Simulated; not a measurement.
Correlation energies from several functionals, in hartree. Species: Sm33+ [Ar] 3d10 4s1; Fr+ [Rn]; In2+ [Kr] 4d10 5s1; Eu+ [Xe] 4f7 6s1; Au+ [Xe] 4f14 5d10. All-electron calculation, non-relativistic Kohn-Sham, exchange-only B88, spin-polarised, spherical densities, point nucleus. Program: a radial shooting solver on a logarithmic mesh with Libxc functionals. Every spin shell is full or empty, so the densities are truly spherical. Functionals are evaluated on that one density, not self-consistently.

PW92: Sm33+ -3.4982; Fr+ -9.0589; In2+ -4.5648; Eu+ -6.1333; Au+ -8.1711
VWN5: Sm33+ -3.5110; Fr+ -9.0947; In2+ -4.5851; Eu+ -6.1597; Au+ -8.2046
PZ: Sm33+ -3.5063; Fr+ -9.0696; In2+ -4.5623; Eu+ -6.1260; Au+ -8.1773
Wigner: Sm33+ -1.5810; Fr+ -4.6563; In2+ -2.5101; Eu+ -3.2307; Au+ -4.2338
PBE: Sm33+ -1.6519; Fr+ -5.3591; In2+ -2.5388; Eu+ -3.4974; Au+ -4.8127
PBEsol: Sm33+ -1.8999; Fr+ -5.9919; In2+ -2.8715; Eu+ -3.9404; Au+ -5.3844
LYP: Sm33+ -1.6140; Fr+ -4.6943; In2+ -2.4146; Eu+ -3.2175; Au+ -4.2617
P86: Sm33+ -2.0582; Fr+ -6.0221; In2+ -2.8724; Eu+ -3.9516; Au+ -5.4018
PW91: Sm33+ -1.8625; Fr+ -5.7462; In2+ -2.7447; Eu+ -3.7699; Au+ -5.1617
AM05: Sm33+ -3.2514; Fr+ -8.5471; In2+ -4.2536; Eu+ -5.7451; Au+ -7.6996
OP (B88): Sm33+ -1.5823; Fr+ -4.6076; In2+ -2.3498; Eu+ -3.1333; Au+ -4.1826
TPSS: Sm33+ -1.6538; Fr+ -5.3567; In2+ -2.5393; Eu+ -3.4971; Au+ -4.8103
SCAN: Sm33+ -1.6518; Fr+ -5.3810; In2+ -2.5297; Eu+ -3.5381; Au+ -4.8452
r2SCAN: Sm33+ -1.6613; Fr+ -5.4017; In2+ -2.5436; Eu+ -3.5544; Au+ -4.8582

Time and hardware: 5 timed runs behind this took 0.1 to 0.21 s of wall time each (median 0.18 s), on one thread (processor not recorded).
